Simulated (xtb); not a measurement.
C₃H₆FNSi, SMILES F/C=C1/CN[SiH2]1. All values are semi-empirical tight-binding results from xtb (GFN2-xTB unless named), good for trends rather than for accurate numbers. Geometry optimised at GFN2-xTB. The structure was generated by enumeration; whether it is a known compound was not checked.

Optimised geometry:

Bonded distances (Å): F1–C2 1.352, C2–C3 1.313, C2–H7 1.084, C3–C4 1.504, C3–Si6 1.896, C4–N5 1.455, C4–H8 1.096, C4–H9 1.096, N5–Si6 1.721, N5–H10 1.005, Si6–H11 1.463, Si6–H12 1.463. Bond angles (°): F1–C2–C3 121.5, F1–C2–H7 111.2, C3–C2–H7 127.3, C2–C3–C4 129.1, C2–C3–Si6 139.9, C4–C3–Si6 91.0, C3–C4–N5 94.9, C3–C4–H8 113.5, C3–C4–H9 113.5, N5–C4–H8 113.1, N5–C4–H9 113.1, H8–C4–H9 108.5, C4–N5–Si6 100.1, C4–N5–H10 121.3, Si6–N5–H10 138.6, C3–Si6–N5 73.9, C3–Si6–H11 116.5, C3–Si6–H12 116.5, N5–Si6–H11 116.3, N5–Si6–H12 116.3, H11–Si6–H12 112.3.
Charge 0, spin multiplicity 1.

Problem. Estimate the properties. (The exact figures need the calculation; the answer reports its results.)

Solution. 
* **point group as xtb finds it**: Cs
* **orbital gap**: 3.85 eV
* **dipole moment**: 2.71 D
* **zero-point energy**: 51.5 kcal/mol
* **G − E(el) at 298.15 K (modified RRHO)**: 31.8 kcal/mol
* **static polarisability (D4 model)**: 70.9 bohr³
* **solvation energy, GFN2-xTB/ALPB(water)**: -1.4 kcal/mol
* **solvation energy, GFN2-xTB/ALPB(chcl3)**: -4.3 kcal/mol

Problem. Give the atomic charges and the Wiberg bond orders between heavy atoms. (Estimate from the structure and the level; the computed values follow.)

Solution. charges (e) F1 -0.23, C2 0.11, C3 -0.12, C4 0.01, N5 -0.32, Si6 0.49, H7 0.04, H8 0.02, H9 0.02, H10 0.13, H11 -0.07, H12 -0.07. Bond orders F1–C2 0.95, C2–C3 1.90, C3–C4 1.03, C4–N5 1.03, C3–Si6 0.82, N5–Si6 1.15.
